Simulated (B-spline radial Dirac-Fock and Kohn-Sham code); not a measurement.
Calculated with a radial finite-basis atomic code, using a relativistic central-field model (Hartree-Slater potential of the initial state, Latter tail, multipole expansion of the photon field, Dirac-Fock thresholds). Kinetic energies are from the vacuum level. Open shells are spread statistically over j, without multiplet splitting. Without correlation, outer binding energies are uncertain by a few eV, most for open f shells.

Question: A free atom or ion in its tabulated ground configuration is ionised with 800 eV photons and gives these photoelectron lines. Identify it and assign the lines.

| kinetic energy (eV) | relative cross section |
| --- | --- |
| 77.46 | 100.0 |
| 742.1 | 4.8 |
| 763.4 | 0.57 |
| 763.5 | 1.1 |

Answer: F⁺, [He] 2s2 2p4. Binding energies are hν less the kinetic energy: 1s 722.5 eV, 2s 57.95 eV, 2p1/2 36.60 eV, 2p3/2 36.52 eV.

Question: A free atom or ion in its tabulated ground configuration is ionised with Cr Kα (5414.7 eV) photons and gives these photoelectron lines. Identify it and assign the lines.

```
kinetic energy (eV)  relative cross section
             2730.3                    16.0
             2964.7                    18.3
             3559.6                    63.2
             3921.6                    74.4
             4021.5                   100.0
             4498.7                    46.5
             4526.8                    56.3
             4700.7                     5.6
             4803.6                     6.2
             4965.7                    18.0
             5117.0                    17.3
             5140.8                    22.8
             5254.3                     1.3
             5291.2                     1.4
             5318.2                     7.6
             5322.6                     9.1
             5323.7                     3.3
             5364.5                    0.86
             5366.7                     1.1
```

Answer: Hs⁴⁺, [Rn] 5f14 6d4. Binding energies are hν less the kinetic energy: 4s 2684.4 eV, 4p1/2 2450.0 eV, 4p3/2 1855.1 eV, 4d3/2 1493.1 eV, 4d5/2 1393.2 eV, 4f5/2 916.0 eV, 4f7/2 887.9 eV, 5s 714.0 eV, 5p1/2 611.1 eV, 5p3/2 449.0 eV, 5d3/2 297.7 eV, 5d5/2 273.9 eV, 6s 160.4 eV, 6p1/2 123.5 eV, 5f5/2 96.46 eV, 5f7/2 92.07 eV, 6p3/2 90.98 eV, 6d3/2 50.24 eV, 6d5/2 47.97 eV.

Question: A free atom or ion in its tabulated ground configuration is ionised with Mg Kα (1253.6 eV) photons and gives these photoelectron lines. Identify it and assign the lines.

```tsv
kinetic energy (eV)	relative cross section
218.8	25.0
275.4	40.5
665.7	77.7
680.6	100.0
774.1	1.8
851.7	1.4
929.9	6.2
1046.8	6.6
1058.7	10.0
1130.0	0.47
1157.0	0.34
1172.6	1.3
1182.0	3.4
1183.7	4.3
```

Answer: Bk⁵⁺, [Rn] 5f6. Binding energies are hν less the kinetic energy: 4d3/2 1034.8 eV, 4d5/2 978.2 eV, 4f5/2 587.9 eV, 4f7/2 573.0 eV, 5s 479.5 eV, 5p1/2 401.9 eV, 5p3/2 323.7 eV, 5d3/2 206.8 eV, 5d5/2 194.9 eV, 6s 123.6 eV, 6p1/2 96.64 eV, 6p3/2 81.02 eV, 5f5/2 71.58 eV, 5f7/2 69.87 eV.

Question: A free atom or ion in its tabulated ground configuration is ionised with 2960 eV photons and gives these photoelectron lines. Identify it and assign the lines.

```tsv
kinetic energy (eV)	relative cross section
298.0	100.0
2571.0	6.2
2628.3	1.1
2629.7	2.1
```

Answer: S⁷⁺, [He] 2s2 2p5. Binding energies are hν less the kinetic energy: 1s 2662.0 eV, 2s 389.0 eV, 2p1/2 331.7 eV, 2p3/2 330.3 eV.

Timing: one of the runs behind this took 0.83 s (wall time) on one thread of Arm Neoverse V2. The host was shared, so the time is rough.
